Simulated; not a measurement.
All-electron atom: Ra I in [Rn] 7s2.

Method: Dirac Kohn-Sham, PBE, spin-unpolarised, spherical densities, finite nucleus; Fermi nuclear charge, rms radius 5.7211 fm; computed with a radial shooting solver on a logarithmic mesh with Libxc functionals.

Energy parts (hartree):
| part | energy |
|---|---|
| total | -25038.7220 |
| kinetic | 29959.8077 |
| electron-nucleus | -64007.5096 |
| Hartree | 9450.5037 |
| exchange-correlation | -441.5237 |

Orbitals (lengths in bohr, moments of r in powers of bohr; r(max) is where P^2 peaks):
| orbital | occ. | eigenvalue (hartree) | <r> | r(max) | small-component weight |
|---|---|---|---|---|---|
| 1s1/2 | 2 | -3818.255 | 0.01457 | 0.008784 | 1.15e-01 |
| 2s1/2 | 2 | -701.0444 | 0.06046 | 0.05190 | 2.68e-02 |
| 2p1/2 | 2 | -675.5090 | 0.04921 | 0.03743 | 2.70e-02 |
| 2p3/2 | 4 | -562.5065 | 0.05890 | 0.04586 | 2.32e-02 |
| 3s1/2 | 2 | -173.8629 | 0.1572 | 0.1462 | 9.14e-03 |
| 3p1/2 | 2 | -162.1561 | 0.1480 | 0.1357 | 9.10e-03 |
| 3p3/2 | 4 | -136.4345 | 0.1655 | 0.1525 | 8.00e-03 |
| 3d3/2 | 4 | -117.4025 | 0.1431 | 0.1177 | 7.89e-03 |
| 3d5/2 | 6 | -112.0678 | 0.1484 | 0.1223 | 7.60e-03 |
| 4s1/2 | 2 | -42.64070 | 0.3438 | 0.3265 | 3.25e-03 |
| 4p1/2 | 2 | -37.41919 | 0.3430 | 0.3229 | 3.15e-03 |
| 4p3/2 | 4 | -30.87154 | 0.3786 | 0.3561 | 2.73e-03 |
| 4d3/2 | 4 | -22.41749 | 0.3779 | 0.3450 | 2.52e-03 |
| 4d5/2 | 6 | -21.20099 | 0.3888 | 0.3548 | 2.42e-03 |
| 4f5/2 | 6 | -10.13613 | 0.3850 | 0.3059 | 2.07e-03 |
| 4f7/2 | 8 | -9.83368 | 0.3907 | 0.3103 | 2.03e-03 |
| 5s1/2 | 2 | -8.85756 | 0.7327 | 0.6901 | 9.82e-04 |
| 5p1/2 | 2 | -6.91342 | 0.7682 | 0.7143 | 8.92e-04 |
| 5p3/2 | 4 | -5.47796 | 0.8494 | 0.7868 | 7.52e-04 |
| 5d3/2 | 4 | -2.64982 | 0.9792 | 0.8679 | 5.66e-04 |
| 5d5/2 | 6 | -2.44600 | 1.010 | 0.8930 | 5.36e-04 |
| 6s1/2 | 2 | -1.27495 | 1.679 | 1.522 | 2.16e-04 |
| 6p1/2 | 2 | -0.76148 | 1.916 | 1.689 | 1.65e-04 |
| 6p3/2 | 4 | -0.55494 | 2.176 | 1.897 | 1.28e-04 |
| 7s1/2 | 2 | -0.12050 | 4.747 | 4.096 | 2.54e-05 |

The highest occupied level is 7s1/2 at -3.279 eV. Summed over all electrons, <r^2> = 110.0 bohr^2, which gives a Langevin (diamagnetic) susceptibility term of -87.1 x 10^-6 cm^3/mol.

The run behind this took 0.18 s on one thread (processor not recorded).
